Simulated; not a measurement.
`O=C[SiH2]Cl`. The species carries charge 0 and has multiplicity 1.

Z-matrix (Å, degrees):
```
Si
C 1 1.924
Cl 1 2.052 2 109.2
H 1 1.480 2 108.8 3 -119.4
H 1 1.480 2 108.8 3 119.3
O 2 1.204 1 118.9 3 179.6
H 2 1.115 1 120.6 3 -0.4
```

Task: List the harmonic frequencies (cm⁻¹, unscaled) at PBE0-D4/def2-TZVP. (An estimate is asked.)

Result: the program gave: 49, 122, 309, 459, 557, 669, 705, 834, 904, 933, 1375, 1782, 2249, 2264, 2858.

Task: Is this a minimum?

Result: Yes, all 15 modes are real.

Task: Give the ideal-gas thermochemistry at 298.15 K and 1 bar (rigid rotor, harmonic oscillator; point group Cs, symmetry number 1).

Result: Zero-point energy 96.1 kJ/mol; H(298) − E = 113.4 kJ/mol; entropy 323.9 J/(mol·K), of which translation 165.6, rotation 109.2, vibration 49.0; G(298) − E = 16.8 kJ/mol. Modes under 100 cm⁻¹ are hindered rotations or soft bends, so the harmonic entropy is rough.

Wall times of runs on this molecule (7 atoms): PBE0-D4/def2-TZVP relaxation, 19 s; PBE0-D4/def2-TZVP vibrational analysis, 84 s. They ran on 2 threads of Arm Neoverse V2. The hosts were shared, and the program was a development build.
